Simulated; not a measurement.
Isolated molecules relaxed with PBE0-D4/def2-TZVP; ΔE leaves out vibrations. CBS: MP2 limit from def2 TZ/QZ plus the TZ coupled-cluster correction, frozen cores. This one scheme is used for every species. Functionals use def2-TZVPP. B3LYP here is the variant with VWN-RPA as its local correlation; programs differ in this. HSE06 is defined as in plane-wave codes. Each species was taken in one conformer, which may not be the lowest.

`N=C(Cl)C=S` + `N[SiH3]` → `[SiH3]NC=S` + `N=CCl`  (substitution at a C–C bond)

`N=C(Cl)C=S`:

Cartesian coordinates in Å:
```
N -1.363 -0.247 0.720
C -0.592 0.165 -0.177
Cl -1.239 1.002 -1.555
C 0.889 0.028 -0.230
S 1.750 -0.703 0.908
H -0.805 -0.711 1.444
H 1.360 0.466 -1.109
```

`N[SiH3]`:

Cartesian coordinates in Å:
```
N 0.985 -0.317 -0.260
Si -0.571 0.196 0.266
H 1.576 0.323 -0.764
H 1.111 -1.258 -0.597
H -0.411 1.501 0.957
H -1.594 0.384 -0.807
H -1.097 -0.829 1.204
```

`[SiH3]NC=S`:

Cartesian coordinates in Å:
```
Si 0.883 0.483 0.846
N 0.056 -0.027 -0.614
C -1.163 -0.599 -0.685
S -1.924 -1.070 -2.044
H -0.030 0.156 1.964
H 2.169 -0.244 0.977
H 1.156 1.940 0.787
H 0.485 0.092 -1.525
H -1.630 -0.731 0.294
```

`N=CCl`:

Cartesian coordinates in Å:
```
N 0.508 0.775 -0.354
C -0.110 -0.174 0.168
Cl -0.159 -0.367 1.886
H 0.432 0.734 -1.369
H -0.670 -0.967 -0.330
```

```csv
level,ΔE (kJ/mol)
PBE-D4,-43.9
B3LYP-D4,-42.9
ωB97M-V,-36.9
r2SCAN0,-43.8
HSE06,-44.5
MP2/def2-QZVPP,-27.8
SCS-MP2/def2-QZVPP,-29.0
HF/CBS(def2),-52.2
```

(1) What does CCSD(T)/CBS give? (An estimate is asked.)

Largest T1 diagnostic among the species: 0.017.

## Answers

(1) The program gave: -29.7 kJ/mol. The listed levels differ from it by -14.2, -13.2, -7.2, -14.1, -14.8, 1.9, 0.7, -22.5 kJ/mol.

In def2-TZVPP, CCSD(T) changes the Hartree–Fock value by +21.9 kJ/mol (the triples alone add +2.8 kJ/mol) and MP2 changes it by +23.9 kJ/mol. Leaving LDA and LC-ωPBE aside and taking each functional with its dispersion term where it has one, the values spread over 7.0 kJ/mol, from PBE-D4 to ωB97M-V.

CCSD(T)/CBS has its own doubt, a few kJ/mol and more with outer-core shells, so smaller differences from it don't rank the levels.

Wall times of runs on species here (5 to 9 atoms): PBE-D4/def2-TZVPP single point (4 runs), 0.65 to 3.2 s each on 2 to 4 threads; PBE0-D4/def2-TZVPP single point (4 runs), 0.6 to 3.9 s each on 2 to 4 threads; B97M-V/def2-TZVPP single point (4 runs), 2 to 11 s each on 2 to 4 threads; PBE0-D4/def2-TZVP relaxation (4 runs), 4 s to 2.1 min each on 2 to 4 threads; CCSD(T)/def2-QZVPP single point, 49 s on 4 threads; PBE0-D4/def2-TZVP vibrational analysis (4 runs), 15 s to 2.5 min each on 2 to 4 threads. They ran on Arm Neoverse V1 or Arm Neoverse V2. The hosts were shared with other jobs. The program was a development build.
